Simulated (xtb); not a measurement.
The aim was a calculation of C₃H₇O (SMILES [CH2]COC), doublet, geometry from GFN2-xTB, atoms displaced at random by about 0.06 Å a coordinate with GFN2-xTB in xtb 6.7.1.

Input for xtb:
```
$ xtb mol.xyz --gfn 2 --chrg 0 --uhf 1 --ohess --iterations 3 --json

# file mol.xyz
11

C      1.46148647    -0.05159948     0.77607280
C      0.57333982    -0.52844609    -0.42045672
O     -0.36636413     0.34608489    -0.77584991
C     -1.51411982     0.28157228     0.15255470
H      2.22106418    -0.67917509     1.34553647
H      1.42956586     0.93100886     0.96008261
H      1.28396847    -0.80014585    -1.16436720
H      0.15203364    -1.57674246    -0.14885114
H     -1.18578183     0.67361182     1.06231492
H     -2.11780668     1.12460458    -0.18670127
H     -1.90812817    -0.54230872     0.44686432
```

It wrote (shortened):

```
          :  Broyden damping             0.4000000          :
          :  net charge                          0          :
          :  unpaired electrons                  1          :
          ...................................................

 iter      E             dE          RMSdq      gap      omega  full diag
   1    -14.0667427 -0.140667E+02  0.411E+00    8.06       0.0  T
   2    -14.0928424 -0.260997E-01  0.220E+00    7.75       1.0  T
   3    -14.0932875 -0.445149E-03  0.834E-01    7.92       1.0  T

   *** convergence criteria cannot be satisfied within 3 iterations ***

         #    Occupation            Energy/Eh            Energy/eV
      -------------------------------------------------------------
         1        2.0000           -0.7014036             -19.0862
       ...           ...                  ...                  ...
         7        2.0000           -0.5291185             -14.3980
         8        2.0000           -0.4818362             -13.1114
         9        2.0000           -0.4767611             -12.9733
        10        2.0000           -0.4649734             -12.6526
        11        2.0000           -0.4488201             -12.2130
ERROR STOP

Error termination. Backtrace:
        12        2.0000           -0.3964650             -10.7884
        13        1.0000           -0.3171154              -8.6292 (HOMO)
        14                         -0.0261752              -0.7123 (LUMO)
        15                          0.0304072               0.8274
        16                          0.1017951               2.7700
        17                          0.1456754               3.9640
        18                          0.1797399               4.8910
       ...                                ...                  ...
        23                          0.5067018              13.7881
      -------------------------------------------------------------
                  HL-Gap            0.2909402 Eh            7.9169 eV
             Fermi-level           -0.2642178 Eh           -7.1897 eV

########################################################################
[ERROR] Program stopped due to fatal error
-3- Single point calculation terminated
-2- xtb_calculator_singlepoint: Electronic structure method terminated
-1- scf: Self consistent charge iterator did not converge
########################################################################

abnormal termination of xtb
```

### Question
What went wrong, and how is it mended?

### Answer
--iterations 3 is too few SCF cycles. The run doesn't converge: `-1- scf: Self consistent charge iterator did not converge`. Mend: leave the default.
```diff
-$ xtb mol.xyz --gfn 2 --chrg 0 --uhf 1 --ohess --iterations 3 --json
+$ xtb mol.xyz --gfn 2 --chrg 0 --uhf 1 --ohess --json
```
The mended run converges and, as --ohess asks, optimises the geometry, ending at a total energy of -13.95364 Eh. The E column of the SCF cycles above is the electronic energy alone, without the repulsion term.
